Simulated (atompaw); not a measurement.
Building the PAW (atompaw) potential for nickel (LDA (PW92), scalar-relativistic).

Ni (Z = 28), PAW, made with atompaw 4.2.0.5 (LDA (PW92), scalar-relativistic). Core [Ar], reference 3d7 4s0 4p0 (charge +3). Waves: 4s (bound, empty): rc 1.95 bohr; 4s channel at -2 Ry: rc 1.95 bohr; 4p (bound, empty): rc 1.65 bohr; 4p channel at -0.55 Ry: rc 1.95 bohr; 3d (bound): rc 1.95 bohr; 3d channel at -0.6 Ry: rc 1.95 bohr. Local part: bessel scheme, radius 1.25 bohr. Core correction: smooth core density matched at 1.35 bohr. Augmentation charge: sinc compensation charge, radius 1.85 bohr; PAW radius 1.95 bohr; waves and projectors: custom rrkj vanderbiltortho.

All-electron outer shells of the reference configuration (LDA (PW92), scalar-relativistic, ld1.x):

```
shell  level (eV)  outermost node (bohr)  outermost maximum (bohr)
   3p     -110.64                   0.27                      0.64
   3d      -47.39                      –                      0.62
   4s      -33.55                   0.90                      1.88
   4p      -25.39                   0.96                      2.13
```

Problem. Estimate the cutoffs (Ry, on a coarse ladder) from which the occupation-weighted sum of valence levels, in a spherical-Bessel basis at the reference potential, stays within 10 and 1 mRy of its value at 400 Ry.

Solution. 30 Ry and 45 Ry.

Problem. Does the potential have ghost states?

Solution. No extra level below or beside the all-electron valence levels (s, p, d, f tested).

Problem. Is the overlap operator S = 1 + Σ q|β⟩⟨β| positive definite (Bessel basis up to 400 Ry)?

Solution. Yes: its lowest eigenvalue is 0.10 (p channel).

Time and hardware: the atompaw run behind this took 1.2 s of wall time on one thread (processor not recorded).
